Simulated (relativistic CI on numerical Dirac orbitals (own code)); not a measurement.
**At14+: q coefficients and field-shift factors**

Method of calculation: Dirac-Coulomb-Breit CI, orbitals from a KLI potential per configuration, derivatives by finite differences, unscaled Slater integrals, QED left out (own radial code, finite nucleus).

Configurations in the expansion (outside the closed core [Kr] 4d10 4f14): 5s²5p⁶5d³, 5s²5p⁶5d²5f, 5s²5p⁵5d⁴, 5s²5p⁶5d²6s, 5s²5p⁶5d5f², 5s²5p⁶5d²6p, 5s²5p⁶5d6s², 5s5p⁶5d⁴. Levels of other configurations are missing.

With x = (α/α₀)² − 1 an excitation energy changes as ω = ω₀ + qx; K = 2q/ω₀ is the relative enhancement. Terms are leading LS components, so labels can repeat. The field-shift factor is F = δν/δ⟨r²⟩ for the transition from the lowest level.

Lowest level 5s²5p⁶5d³ ⁴F3/2.

```
            Level  ω₀ (cm⁻¹)  q (cm⁻¹)       K  F (GHz/fm²)
  5s²5p⁶5d³ ⁴F5/2      30573     38680    2.53         3.19
  5s²5p⁶5d³ ⁴P3/2      41262     34830    1.69         3.02
  5s²5p⁶5d³ ⁴F7/2      44329     43400    1.96         3.72
  5s²5p⁶5d³ ⁴P1/2      47777     37390    1.57         3.11
  5s²5p⁶5d³ ²G9/2      48354     39520    1.63         3.69
  5s²5p⁶5d³ ⁴P5/2      72925     52990    1.45         4.13
  5s²5p⁶5d³ ²G7/2      77114     74020    1.92         6.44
  5s²5p⁶5d³ ⁴F9/2      82421     78470     1.9         7.15
  5s²5p⁶5d³ ²D3/2      87933     77380    1.76         6.26
  5s²5p⁶5d³ ²P1/2      91854     77670    1.69         7.71
 5s²5p⁶5d³ ²H11/2      98748     78120    1.58         7.64
  5s²5p⁶5d³ ²D5/2     100209     70690    1.41         5.15
  5s²5p⁶5d³ ²F5/2     105597     77870    1.47         6.77
  5s²5p⁶5d³ ²F7/2     110939     76290    1.38         6.85
  5s²5p⁶5d³ ²G9/2     126242    117200    1.86         10.4
  5s²5p⁶5d³ ²P3/2     127188     97750    1.54         10.3
  5s²5p⁶5d³ ²D3/2     152097     99160     1.3         8.83
  5s²5p⁶5d³ ²D5/2     162943    111800    1.37           11
5s²5p⁶5d²6s ⁴F3/2     535428   -166600  -0.622          471
5s²5p⁶5d²6s ⁴F5/2     541209   -164300  -0.607          466
5s²5p⁶5d²6s ⁴P1/2     569274   -160800  -0.565          470
5s²5p⁶5d²6s ⁴F7/2     575386   -125200  -0.435          475
5s²5p⁶5d²6s ⁴F5/2     580724   -124900   -0.43          467
```

At this charge energies of transitions that change n are usually good to better than 1 %, and those within a shell (Δn = 0) to a few per cent. Terms inside the open d or f shell come out 10 to 20 % too wide with unscaled integrals. Levels and lines within the n = 5 or 6 shells can be off by up to 10 % or somewhat more, and those that change n by about 2 %, since core polarisation is missing.
